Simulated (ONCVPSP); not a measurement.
An odd input for ONCVPSP 4.0.1 (Tl (Z = 81))

Command:

```bash
oncvpsp.x < Tl.dat > Tl.out
```

Input:

```
# ATOM AND REFERENCE CONFIGURATION
# atsym  z   nc   nv     iexc    psfile
  Tl 81.00   12    3        4      upf
#
#   n    l    f
    1    0    2.00
    2    0    2.00
    2    1    6.00
    3    0    2.00
    3    1    6.00
    3    2   10.00
    4    0    2.00
    4    1    6.00
    4    2   10.00
    4    3   14.00
    5    0    2.00
    5    1    6.00
    5    2   10.00
    6    0    2.00
    6    1    1.00
#
# PSEUDOPOTENTIAL AND OPTIMIZATION
# lmax
    3
#
#   l,   rc,      ep,       ncon, nbas, qcut
    0    2.25    0.00    5   10    3.20
    1    2.10    0.00    3    8    4.70
    2    1.45    0.00    3    7    7.70
    3    0.50    0.41    4    7    5.70
#
# LOCAL POTENTIAL
# lloc, lpopt,  rc(5),   dvloc0
    4    5    1.00    4.00
#
# VANDERBILT-KLEINMAN-BYLANDER PROJECTORs
# l, nproj, debl
    0    2    1.10
    1    1    2.20
    2    2    3.40
    3    1    3.40
#
# MODEL CORE CHARGE
# icmod, fcfact, rcfact
    3    4.75    1.55
#
# LOG DERIVATIVE ANALYSIS
# epsh1, epsh2, depsh
   -2.00    5.00    0.02
#
# OUTPUT GRID
# rlmax, drl
    6.00    0.01
#
# TEST CONFIGURATIONS
# ncnf
    4
# nvcnf
#   n    l    f
    3
    5    2   10.00
    6    0    2.00
    6    1    0.00
#
    3
    5    2   10.00
    6    0    1.00
    6    1    0.00
#
    3
    5    2   10.00
    6    0    0.00
    6    1    0.00
#
    3
    5    2    9.00
    6    0    2.00
    6    1    1.00
#
```

This is an input that runs to its end, with one change: rc of l = 3 set to 0.50 bohr. The unchanged file is no sound one. Note: ghosts flagged at negative energy: s at -276.3 eV, p at -136.3 eV; GHOST(+) flagged for s at 96.4 eV. A true bound ghost makes a file unfit for plane-wave use.

Question: How does the run end?

Answer: The program refuses the input: "test_data: rc < rc(lloc) for l = 3. Not allowed.".

```
ONCVPSP  (Optimized Norm-Conservinng Vanderbilt PSeudopotential)
scalar-relativistic version 4.0.1

test_data: rc < rc(lloc) for l = 3.  Not allowed.
ERROR: test_data found   1 ERROR; stopping
```
